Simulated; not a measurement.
The same group exchange along the group F, Cl, Br.

Computed with an electronic-structure code on PBE0-D4/def2-TZVP structures; ΔE is electronic, products minus reactants. CBS: MP2 limit from def2 TZ/QZ plus the TZ coupled-cluster correction, frozen cores. This one scheme is used for every species. DFT in def2-TZVPP. def2 core potentials past Kr. For Br, Sn outer-core shells are correlated without core-valence functions, which leaves a few kJ/mol of doubt a bond. Scalar relativity is left out up to krypton. One conformer a species, not always the lowest.

```
                                                        reaction  PBE-D4 (kJ/mol)  PBE0-D4 (kJ/mol)  HF/CBS(def2) (kJ/mol)  B2PLYP (kJ/mol)  CCSD(T)/CBS(def2) (kJ/mol)
`[NH2][SnH2][F]` + `C#COC` → `C#C[O][SnH2][NH2]` + fluoromethane               18                17                     23               20                          19
       `[NH2][SnH2][Cl]` + `C#COC` → `C#C[O][SnH2][NH2]` + `CCl`               24                28                     42               26                          23
       `[NH2][SnH2][Br]` + `C#COC` → `C#C[O][SnH2][NH2]` + `CBr`               18                25                     41               20                          21
```

Largest T1 diagnostic: 0.014, for `C#C[O][SnH2][NH2]`.

Wall times of runs on species here (5 to 10 atoms): PBE-D4/def2-TZVPP single point (8 runs), 0.7 to 5.5 s each; PBE0-D4/def2-TZVP relaxation (8 runs), 4.2 to 95 s each. They ran on 2 to 4 threads of various AMD EPYC, Arm Neoverse and Intel Xeon processors (where recorded). Some hosts were shared with other jobs. The program was a development build.
